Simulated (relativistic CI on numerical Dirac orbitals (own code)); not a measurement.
## Level scheme of Fm LV

Method of calculation: Dirac-Coulomb-Breit CI, KLI orbitals optimised for each configuration, QED by a radiative potential, unscaled Slater integrals (own radial code, finite nucleus).

Configuration list (outside the closed core [Ar] 3d10): 4s2 4p6 4d10, 4s2 4p6 4d9 4f, 4s2 4p5 4d10 4f, 4s 4p6 4d10 4f, 4s2 4p6 4d9 5s, 4s2 4p6 4d9 5p, 4s2 4p6 4d9 5d, 4s2 4p5 4d10 5s, 4s2 4p6 4d9 5f, 4s2 4p5 4d10 5p, 4s2 4p6 4d9 5g, 4s2 4p6 4d9 6s, 4s2 4p5 4d10 5d, 4s 4p6 4d10 5s, 4s2 4p6 4d9 6p, 4s2 4p5 4d10 5f, 4s2 4p6 4d9 6d, 4p6 4d10 4f2, 4p6 4d9 4f3, 4p5 4d10 4f3, 4p6 4d9 4f2 5s, 4p6 4d9 4f2 5p, 4p6 4d9 4f2 5d. Double excitations out of closed p, d and f shells are left out; levels of such configurations are missing from the list, as are those of other unlisted configurations, and high levels can miss mixing partners. These lack a partner that the ground configuration has and come out too high: 4s2 4p5 4d10 5s, 4s2 4p6 4d9 5f, 4s2 4p5 4d10 5p, 4s2 4p6 4d9 5g, 4s2 4p6 4d9 6s.

```tsv
No.	Configuration	Term	J	E (eV)	%	Landé g	Lifetime (s)
1	4s2 4p6 4d10	1S	0	0.00	100		
2	4s2 4p6 4d9 4f	3P°	0	317.65	100		
3	4s2 4p6 4d9 4f	3P°	1	323.16	71	1.196	5.01e-10
4	4s2 4p6 4d9 4f	3H°	5	328.53	54	1.018	
5	4s2 4p6 4d9 4f	3D°	2	330.02	53	1.071	1.76e-04
6	4s2 4p6 4d9 4f	3F°	3	334.28	56	1.050	1.95e-03
7	4s2 4p6 4d9 4f	3G°	4	335.18	50	1.019	1.26e-03
8	4s2 4p6 4d9 4f	3H°	6	350.64	100	1.158	1.46e-05
9	4s2 4p6 4d9 4f	1D°	2	352.35	51	1.114	2.24e-06
10	4s2 4p6 4d9 4f	3F°	4	358.64	66	1.151	1.06e-05
11	4s2 4p6 4d9 4f	3G°	5	361.35	81	1.155	8.52e-06
12	4s2 4p6 4d9 4f	3D°	3	362.46	47	1.127	5.85e-06
13	4s2 4p6 4d9 4f	3D°	1	374.94	60	0.822	1.10e-12
14	4s2 4p6 4d9 4f	3H°	4	410.58	82	0.829	2.19e-07
15	4s2 4p6 4d9 4f	3F°	2	414.03	50	0.870	2.11e-07
16	4s2 4p6 4d9 4f	3G°	3	422.06	69	0.825	1.99e-07
17	4s2 4p6 4d9 4f	3P°	2	433.23	43	1.246	2.29e-07
18	4s2 4p6 4d9 4f	3H°	5	438.06	44	1.035	1.94e-07
19	4s2 4p6 4d9 4f	3F°	3	442.70	40	1.131	1.98e-07
20	4s2 4p6 4d9 4f	3G°	4	444.29	47	1.066	2.00e-07
21	4s2 4p6 4d9 4f	1P°	1	463.48	87	0.957	9.15e-14
22	4s2 4p5 4d10 4f	3D	1	708.62	100	0.492	3.39e-13
23	4s2 4p5 4d10 4f	3G	4	716.08	55	1.028	3.25e-13
24	4s2 4p5 4d10 4f	3D	2	716.74	59	0.958	3.31e-13
25	4s2 4p5 4d10 4f	3F	3	721.04	51	0.994	3.24e-13
26	4s2 4p5 4d10 4f	3G	5	737.84	100	1.192	3.28e-13
27	4s2 4p5 4d10 4f	1F	3	742.87	45	1.130	3.31e-13
28	4s2 4p5 4d10 4f	3F	4	748.07	70	1.170	3.21e-13
29	4s2 4p5 4d10 4f	1D	2	749.99	64	0.973	3.43e-13
30	4s2 4p6 4d9 5s	3D	3	953.39	100	1.325	1.74e-08
31	4s2 4p6 4d9 5s	1D	2	955.21	58	1.060	2.19e-10
32	4s2 4p6 4d9 5s	3D	1	1037.63	100	0.488	1.09e-08
33	4s2 4p6 4d9 5s	3D	2	1038.86	58	1.088	2.68e-10
34	4s2 4p6 4d9 5p	3P°	2	1042.98	50	1.289	1.89e-11
35	4s2 4p6 4d9 5p	3F°	3	1044.17	45	1.100	1.82e-11
36	4s2 4p6 4d9 5p	3F°	2	1127.44	76	0.754	1.84e-11
37	4s2 4p6 4d9 5p	3D°	1	1130.53	49	0.834	1.01e-13
38	4s2 4p5 4d10 4f	3G	3	1156.72	72	0.818	4.98e-14
39	4s2 4p5 4d10 4f	3F	2	1166.53	44	0.879	5.04e-14
40	4s2 4p5 4d10 4f	3D	3	1182.19	53	1.191	5.08e-14
41	4s2 4p5 4d10 4f	3G	4	1184.98	41	1.076	4.94e-14
42	4s2 4p6 4d9 5p	3F°	4	1223.81	100	1.243	6.64e-13
43	4s2 4p6 4d9 5p	1D°	2	1225.13	48	1.199	7.14e-13
44	4s2 4p6 4d9 5p	1P°	1	1225.49	59	1.114	7.03e-14
45	4s2 4p6 4d9 5p	3D°	3	1228.54	72	1.232	6.32e-13
```

Energies count from the lowest computed level; ° marks odd parity; lifetimes are radiative, by E1, M1, E2, M2, E3 decay to levels of this space only; some are left blank where a channel outside the calculation adds to the decay or the decay crosses a small, uncertain gap.

The mean weight of the leading LS term, summed over parents, in these 45 levels is 65 %, and that of the leading jj configuration (from the same eigenvectors) 98 %, so jj coupling describes them better and the LS labels are nominal.

At this charge energies of transitions that change n are usually good to better than 1 %, and those within a shell (Δn = 0) to a few per cent.

LS names give the leading component of a level, which can be under half, so a name can repeat, a term be missing and a line seem to break the LS rules.

Run time: the run behind this needed 4.9 s of wall time on one thread of AMD EPYC 7R43 (Zen 3). The host was shared with other jobs.
